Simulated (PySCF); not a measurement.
Work out the structure from these simulated measurements.

Formula: C5H9PS.

| Item | Value |
| --- | --- |
| 1H NMR | chemical shifts (computed TMS as zero) by class: 7.89 (1 H), 6.32 (1 H), 2.65 (1 H), 2.50 (1 H), 2.49 (1 H), 2.11 (3 H), 1.88 (1 H) ppm [GIAO PBE0/pcSseg-1] |
| 13C NMR | chemical shifts (computed TMS as zero) by class: 146.3 (1 C), 145.5 (1 C), 36.8 (1 C), 33.2 (1 C), 16.1 (1 C) ppm [GIAO PBE0/pcSseg-1] |
| Triplet | lowest triplet excitation (Tamm–Dancoff): 4.22 eV [TDA B3LYP/def2-SVPD] |
| NMR, other nuclei | isotropic shieldings of nuclei other than C and H, by class: 303 (1 P), 765 (1 S) ppm [GIAO PBE0/pcSseg-1] |
| Polarisability | 104.4 au [B3LYP/def2-SVPD] |
| Rotational structure | rotational constants A, B, C: 2.630, 1.581, 1.065 GHz [GFN2-xTB] |

Gas-phase values; electronic properties from PySCF, density fitting. Levels stand in brackets. Isolated species at its GFN2-xTB geometry (one conformer only). NMR values are class means; diastereotopic atoms form classes of their own.

Problem. Give a SMILES that accounts for the data.

Solution. Numbering: `[CH3:1][C:2]1=[CH:3][CH2:4][CH2:5][P@@H:6]1=[S:7]`. 5 carbons fall into 5 classes; from least to most shielded: alkene CH carbon [C3] (146.3 ppm), fully substituted alkene carbon [C2] (145.5 ppm), ring sp3 carbon bound to phosphorus [C5] (36.8 ppm), allylic carbon [C4] (33.2 ppm), allylic carbon [C1] (16.1 ppm). Hydrogen classes from least to most shielded: 1 H on a phosphorus bonded to 2 C, S and H, P6 (7.89 ppm), 1 H on an alkene CH carbon, C3 (6.32 ppm), 1 H on an allylic carbon, C4 (2.65 ppm), 1 H on an allylic carbon, C4 (2.50 ppm), 1 H on an sp3 carbon bound to phosphorus, C5 (2.49 ppm), 3 H on an allylic carbon, C1 (2.11 ppm, a mean of values up to 0.9 ppm apart in this geometry), 1 H on an sp3 carbon bound to phosphorus, C5 (1.88 ppm). The other shieldings belong to: 303 ppm, phosphorus bonded to 2 C, S and H [P6]; 765 ppm, sulfur bonded to P [S7]. The optimised geometry has point group C1 and is an asymmetric top. Structure: `CC1=CCC[P@@H]1=S`. Computed isomers that give other values at the same levels: `C=C[C@@H]1CC[P@H]1=S` (13C chemical shifts (computed TMS as zero) by class: 144.9 (1 C), 124.3 (1 C), 62.6 (1 C), 37.9 (1 C), 23.2 (1 C) ppm); `CP1(=S)CC=CC1` (13C chemical shifts (computed TMS as zero) by class: 135.8 (2 C), 44.9 (2 C), 23.3 (1 C) ppm); `C=CP(C)(=S)C=C` (13C chemical shifts (computed TMS as zero) by class: 142.7 (2 C), 140.7 (2 C), 26.3 (1 C) ppm). The assignments are read from this structure; whether some other isomer fits the data as well wasn't checked. The mirror image fits equally.

Wall time of the runs with 16 atoms in the input: PBE0/pcSseg-1 NMR shielding (4 runs), 25 to 32 s each; TDDFT B3LYP/def2-SVPD, 34 s. They ran on one thread of Arm Neoverse V1 or Arm Neoverse V2 (where recorded). This isn't a like-for-like benchmark. Some hosts were shared, so the times are rough.
